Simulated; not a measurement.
The input (input.yaml):

```yaml
crystal:
  periodic: [false, false, false]
  atoms:
    - { symbol: Hf, position_ang: [0.0, 0.0, 0.0] }
    - { symbol: O, position_ang: [0.0, 0.0, 2.42] }
    - { symbol: Si, position_ang: [-1.3147, -0.4067, 3.3836] }
    - { symbol: H, position_ang: [-2.239, -1.2403, 2.6204] }
    - { symbol: H, position_ang: [-0.8506, -1.1432, 4.5557] }
    - { symbol: H, position_ang: [-1.9987, 0.8095, 3.8133] }
    - { symbol: O, position_ang: [1.952, 0.0, -0.6893] }
    - { symbol: H, position_ang: [2.2684, -0.9521, -0.806] }
    - { symbol: O, position_ang: [-0.975, 1.6891, -0.6893] }
    - { symbol: H, position_ang: [-1.9328, 1.4584, -0.9117] }
    - { symbol: O, position_ang: [-0.975, -1.6891, -0.6893] }
    - { symbol: H, position_ang: [-1.4296, -2.1548, 0.0831] }
    - { symbol: "N", position_ang: [1.3164, 1.9852, 0.7915] }
    - { symbol: H, position_ang: [2.1729, 1.8447, 1.3999] }
    - { symbol: H, position_ang: [1.0157, 2.964, 0.5173] }
    - { symbol: H, position_ang: [0.7869, 1.1867, 1.9914] }
basis:
  gaussian: { orbitals: def2-SVP }
hamiltonian:
  xc: hf
relax:
  f_tol: 0.15
  max_steps: 25
  restrain:
    - { distance: [0, 12], at: 2.21, k: 30.0 }
    - { distance: [15, 1], at: 1.01, k: 30.0 }
    - { distance: [0, 1], at: 3.27, k: 30.0 }
    - { distance: [15, 12], at: 2.26, k: 30.0 }
```

Run as:

```bash
$ dft run input.yaml --threads 4 --pin off --max-ram 5120MiB --backend cpu --events-out ev --progress --plain --runs-dir out
```

Hardware: 4 threads of Arm Neoverse V2 (shared host).

Q: Roughly how long does this run take, and how much memory?

A: 62 s, with a peak of 0.5 GiB, for 25 ionic steps.
